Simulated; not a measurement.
The silicon ion Si3+, configuration [Ne] 3s1 (the NIST ground configuration).

All-electron calculation, non-relativistic Kohn-Sham, BLYP, spin-unpolarised, spherical densities, point nucleus. Program: a radial shooting solver on a logarithmic mesh with Libxc functionals.

Energy parts (hartree):
| part | energy |
|---|---|
| total | -287.25398 |
| kinetic | 286.88173 |
| electron-nucleus | -669.95111 |
| Hartree | 115.73564 |
| exchange-correlation | -19.92024 |

Orbitals (lengths in bohr, moments of r in powers of bohr):
orbital  occ.  eigenvalue (hartree)     <r>    <r^2>
1s          2             -66.88916  0.1116  0.01677
2s          2              -6.43168  0.5684   0.3857
2p          6              -4.85272  0.5346   0.3600
3s          1              -1.45326   1.847    3.897
3p          0              -1.13655   2.053    4.861
3d          0              -0.73129   2.485    7.197

The highest occupied level is 3s at -39.545 eV. The density falls to 0.001 e/bohr^3 at r = 3.04 bohr. Virial ratio -V/T = 2.00130.

Timing: the calculation behind this took 0.05 s of wall time on one thread (processor not recorded).
